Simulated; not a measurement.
The numbers below are computed, except where a source is named.
Task: Species: Rf4+. Configuration: [Hg] 5f14 7s2 6p(up 2, down 2) (spins set by hand, not the high-spin state). Code: a radial shooting solver on a logarithmic mesh with Libxc functionals. Model: scalar-relativistic Kohn-Sham, LDA (Slater exchange, Perdew-Wang correlation), spin-polarised, spherical densities, point nucleus. Some entries of the table are withheld. Estimate them.

| orbital | occ. | eigenvalue (hartree) | <r> (bohr) | <r^2> (bohr^2) |
|---|---|---|---|---|
| 1s | 2 | -5815.659 | 0.01119 | 0.0001799 |
| 2s | 2 | -1144.327 | (1) | 0.002646 |
| 2p | 6 | -898.6678 | 0.04578 | 0.002578 |
| 3s | 2 | -301.1138 | 0.1219 | 0.01707 |
| 3p | 6 | -234.8565 | 0.1295 | 0.01951 |
| 3d | 10 | -188.8348 | 0.1187 | 0.01646 |
| 4s | 2 | -83.36427 | 0.2611 | 0.07693 |
| 4p | 6 | -61.88706 | (2) | 0.09400 |
| 4d | 10 | -44.35862 | 0.2971 | 0.1014 |
| 4f | 14 | -27.08172 | 0.2851 | 0.09412 |
| 5s | 2 | -21.17007 | 0.5238 | 0.3068 |
| 5p | 6 | (3) | 0.5996 | 0.4037 |
| 5d | 10 | -8.04978 | 0.6878 | 0.5370 |
| 6s | 2 | -4.65611 | 1.122 | 1.402 |
| 6p | 4 | -2.94880 | 1.391 | 2.161 |
| 5f | 14 | -2.45028 | 0.9147 | 0.9913 |
| 7s | 2 | -1.49170 | 2.464 | 6.717 |

Result: 
(1) 2s <r> (bohr): 0.04699
(2) 4p <r> (bohr): 0.2878
(3) 5p eigenvalue (hartree): -14.18227

Timing: the run behind this took 0.39 s (wall time) on one thread of AMD EPYC 7R43. The host was shared, so the time is rough.
